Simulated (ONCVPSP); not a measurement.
# Pseudopotential generation for tantalum: ONCV, LDA (Perdew-Zunger), scalar-relativistic.

tantalum, optimised norm-conserving Vanderbilt (ONCV), made with ONCVPSP 4.0.1 (LDA (Perdew-Zunger), scalar-relativistic). Core [Kr] 4d10, reference 4f14 5s2 5p6 5d2 (charge +3). Waves: 5s: rc 1.10 bohr, ncon 3, nbas 6, qcut 4.9 1/bohr, 2 projectors, debl 2.7 Ha; 5p: rc 1.75 bohr, ncon 4, nbas 8, qcut 6.1 1/bohr, 1 projector; 5d: rc 1.75 bohr, ncon 4, nbas 9, qcut 5.4 1/bohr, 1 projector; 4f: rc 0.95 bohr, ncon 4, nbas 8, qcut 16.9 1/bohr, 2 projectors, debl 0.4 Ha. Local part: polynomial inside 0.60 bohr (lpopt 4, dvloc0 0 Ha). Core correction: none.

In the s channel the program set the typed energies aside and used -3.725, 0.250 Ha. In the f channel the program set the typed energies aside and used -1.957, 0.250 Ha.

All-electron outer shells of the reference configuration (LDA (Perdew-Zunger), scalar-relativistic, ld1.x):

```
shell  level (eV)  outermost node (bohr)  outermost maximum (bohr)
   5s     -101.36                   0.54                      0.98
   5p      -67.43                   0.58                      1.12
   4f      -53.24                      –                      0.44
   5d      -29.45                   0.65                      1.51
```

Problem. Does the generator finish with these settings?

Solution. Yes, a potential is produced and its reference levels are reproduced.

Problem. Does the potential have ghost states?

Solution. Ghosts flagged at negative energy: s at -362.2 eV, p at -214.9 eV; GHOST(+) flagged for d at 10.4 eV. A true bound ghost makes a file unfit for plane-wave use.

Problem. Tests: 4f14 5s2 5p6 5d3 6s2; 4f14 5s2 5p6 5d3 6s1; 4f14 5s2 5p6 5d3; 4f14 5s2 5p6 5d1. Which has the largest error in its energy relative to the reference configuration, and how large is it?

Solution. 4f14 5s2 5p6 5d3 6s2, with +19 meV (all-electron minus pseudo) on -47.94 eV.

The ONCVPSP run behind this took 5.5 s on one thread (processor not recorded).
